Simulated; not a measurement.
The numbers below are computed, except where a source is named.
Species: In V. Configuration: [Kr] 4d9. Level of theory: scalar-relativistic Kohn-Sham, BP86, spin-polarised, spherical densities, finite nucleus; open shells are filled with parallel spins first (spin-orbit coupling, left out, can overturn this in heavy ions); Fermi nuclear charge, rms radius 4.6156 fm (a radial shooting solver on a logarithmic mesh with Libxc functionals).

Local quantities along the radius. ELF = 1/(1 + alpha^2) is the electron localisation function; alpha = (tau - tau_W)/tau_unif compares the Pauli kinetic energy density with that of the uniform gas (summed over spins). tau is taken from the large components.

r (bohr),ELF,alpha
0.001329,0.999,0.02290
0.001717,0.999,0.02327
0.002236,0.999,0.02426
0.002888,0.999,0.02600
0.003761,0.999,0.02893
0.004897,0.999,0.03362
0.006326,0.998,0.04093
0.008237,0.997,0.05351
0.01064,0.994,0.07504
0.01385,0.986,0.1174
0.01804,0.959,0.2064
0.0233,0.864,0.3976
0.03035,0.602,0.8138
0.0392,0.351,1.359
0.05104,0.348,1.369
0.06646,0.575,0.8604
0.08585,0.745,0.5844
0.1118,0.702,0.6514
0.1444,0.422,1.171
0.188,0.334,1.413
0.2448,0.625,0.7749
0.3163,0.770,0.5470
0.4118,0.576,0.8588
0.532,0.187,2.085
0.6927,0.503,0.9950
0.902,0.773,0.5422
1.165,0.691,0.6689
1.517,0.404,1.214
1.96,0.119,2.721
2.552,0.014,8.247
3.323,0.001,38.68

On this mesh the ELF has minima near r = 0.045, 0.17, 0.53 bohr, which separate the shells, and maxima near 0.098 (0.75), 0.32 (0.77), 0.90 (0.77).

Self-consistent cycle (total energy in hartree, residual of the potential): 1: -5865.848879, 1e+01; 2: -5875.208745, 7e+00; 3: -5878.506674, 5e-01; 4: -5878.529408, 5e-01; 5: -5878.556492, 5e-02; 6: -5878.557173, 8e-03; 7: -5878.557200, 2e-03; 8: -5878.557202, 9e-05; 9: -5878.557202, 6e-05; 10: -5878.557202, 6e-05; 11: -5878.557201, 2e-06; 12: -5878.557201, 1e-07; 13: -5878.557201, 8e-08; 14: -5878.557201, 8e-09.

Cost: the run behind this took 0.24 s on one thread (processor not recorded).
